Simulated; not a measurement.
A set of 12 reactions (group exchange), with CCSD(T)/CBS values in kJ/mol:

```
                                                                reaction     ΔE
       `CC[SiH2][AlH2]` + `C[SiH](O)S` → `C[SiH](S)[SiH2][AlH2]` + `CCO`  121.7
      `N[SiH]([AsH2])C=O` + `C[SiH2]C` → `C[SiH2]C[AsH2]` + `N[SiH2]C=O`   63.2
    `F[Si](F)(F)BCl` + `[SiH3][SiH3]` → `[SiH3][SiH2]BCl` + `F[SiH](F)F`  -16.8
                       `C[Si](F)(S)S` + SiH₄ → `C[Si](F)([SiH3])S` + H₂S   70.6
                       `SB[SiH2][SeH]` + `C#C` → `C#CB[SiH2][SeH]` + H₂S   44.5
         `CC(C)(C)[O][Cu]` + `c1ccccc1` → `[Cu][c]1ccccc1` + `CC(C)(C)O`   21.6
            `C[N]([SiH3])[GeH3]` + `CCC` → `C[CH](C)[GeH3]` + `CN[SiH3]`   28.2
   `[NH2][Ta](=[O])([OH])[OH]` + CH₄ → `[CH3][Ta](=[O])([OH])[OH]` + NH₃   87.7
            `F[SiH](Cl)[GeH3]` + `[AlH3]` → `F[SiH]([AlH2])[GeH3]` + HCl  103.5
   `O[SiH]([SiH3])O[SiH3]` + `CCSCS` → `[SiH3]CSCS` + `CO[SiH](O)[SiH3]`  164.9
                      `C[NH][GeH2][Cl]` + CH₄ → `C[NH][GeH2][CH3]` + HCl  106.5
`CO[CH2][AlH][OH]` + `CC(=O)OC(C)C` → `C[CH](C)[AlH][OH]` + `COCOC(C)=O`   -7.0
```

Calculated with an electronic-structure code (gas phase, PBE0-D4/def2-TZVP geometries, no zero-point term in ΔE). CCSD(T)/CBS is the MP2 limit (def2-TZVPP, def2-QZVPP) plus CCSD(T) − MP2 in def2-TZVPP, frozen cores. This one scheme is used for every species. DFT in def2-TZVPP. B3LYP here is the variant with VWN-RPA as its local correlation; programs differ in this. Elements past krypton have def2 core potentials. For As, Ge, Se, Ta outer-core shells are correlated without core-valence functions, which leaves a few kJ/mol of doubt a bond. Scalar relativity is left out up to krypton. One conformer a species, not always the lowest. Close contacts that the SMILES don't draw, and that count in the energies: Al···S 2.52 Å in `C[SiH](S)[SiH2][AlH2]`; Se···B 2.28 Å in `C#CB[SiH2][SeH]`.

Task: Give the mean, mean absolute and largest difference (level minus CCSD(T)/CBS, kJ/mol) for: PBE-D4, r2SCAN-D4, PBE0-D4, B3LYP-D4, ωB97X-V, ωB97M-V, r2SCAN, PBE0, B3LYP, CCSD(T)/def2-TZVPP, HF/def2-QZVPP, MP2/def2-QZVPP, HF/CBS(def2), MP2/CBS(def2). (Estimate.)

Result: the program gave:
```csv
level,mean,mean absolute,largest
PBE-D4,-8.1,10.9,-32.4
r2SCAN-D4,-1.2,5.0,-12.7
PBE0-D4,-5.1,7.5,-24.4
B3LYP-D4,0.6,3.7,8.6
ωB97X-V,0.8,3.2,-6.6
ωB97M-V,0.8,3.1,8.6
r2SCAN,-1.0,4.9,-11.7
PBE0,-4.6,7.3,-19.6
B3LYP,1.5,4.2,9.7
CCSD(T)/def2-TZVPP,-1.6,2.4,-5.1
HF/def2-QZVPP,14.0,15.3,35.1
MP2/def2-QZVPP,1.1,5.7,10.9
HF/CBS(def2),14.1,15.4,35.4
MP2/CBS(def2),1.6,5.4,11.8
```

The largest T1 diagnostic in the set is 0.029, for `CC(C)(C)[O][Cu]` (customary mark 0.02).

CCSD(T)/CBS is a level of theory with its own doubt, and the functionals carry their triple-zeta basis error, so these figures describe this set and don't rank the functionals.

Wall-clock times of runs on species here (2 to 17 atoms): PBE-D4/def2-TZVPP single point (45 runs), 0.2 to 18 s each on 2 to 4 threads, plus one NVIDIA H100 GPU for 4 of the runs; B3LYP-D4/def2-TZVPP single point (45 runs), 0.25 to 22 s each on 2 to 4 threads, plus one NVIDIA H100 GPU for 4 of the runs; CCSD(T)/def2-QZVPP single point (7 runs), 0.95 to 12 s each on 2 threads; wB97M-V/def2-TZVPP single point (45 runs), 0.7 to 39 s each on 2 to 4 threads, plus one NVIDIA H100 GPU for 4 of the runs; PBE0-D4/def2-TZVP relaxation (45 runs), 0.6 s to 3 min each on 2 to 4 threads, plus one NVIDIA H100 GPU for 5 of the runs; PBE0-D4/def2-TZVP vibrational analysis (36 runs), 1.5 s to 12 min each on 2 to 4 threads, plus one NVIDIA H100 GPU for 3 of the runs. They ran on various AMD EPYC, Arm Neoverse and Intel Xeon processors (where recorded). Some hosts and some GPUs were shared, and the program was a development build.
